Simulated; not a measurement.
Species: Rg. Configuration: [Rn] 5f14 6d10 7s1 (a chosen configuration; the ground configuration is not known). Calculated with a radial shooting solver on a logarithmic mesh with Libxc functionals: scalar-relativistic Kohn-Sham, SCAN, spin-unpolarised, spherical densities, finite nucleus; meta-GGA in the generalised Kohn-Sham scheme; Fermi nuclear charge, rms radius 6.05 fm (estimated from 0.836 A^(1/3) + 0.57 fm).

Radial electron density D(r) = 4 pi r^2 rho(r):

r (bohr),D(r) (e/bohr)
0.002146,123.1
0.002932,148.5
0.004005,167.8
0.005471,174.8
0.007475,166.5
0.01021,150.8
0.01384,147.9
0.01891,176.1
0.02583,220.3
0.03529,228.1
0.04821,191.7
0.06586,193.7
0.08998,231.0
0.1229,188.2
0.1679,158.7
0.2294,177.3
0.3134,104.9
0.4282,71.72
0.585,68.54
0.7991,39.18
1.092,22.38
1.492,12.48
2.038,5.773
2.784,2.127
3.803,0.5073
5.195,0.06488
7.098,0.003657

D(r) has 5 maxima, at r = 0.00538, 0.0315, 0.0914, 0.217, 0.498 bohr, and minima at 0.0125, 0.0561, 0.156, 0.411 bohr, inside which lie 1.78, 10.53, 30.22, 62.73 electrons.

The run behind this took 0.24 s of wall time on one thread (processor not recorded).
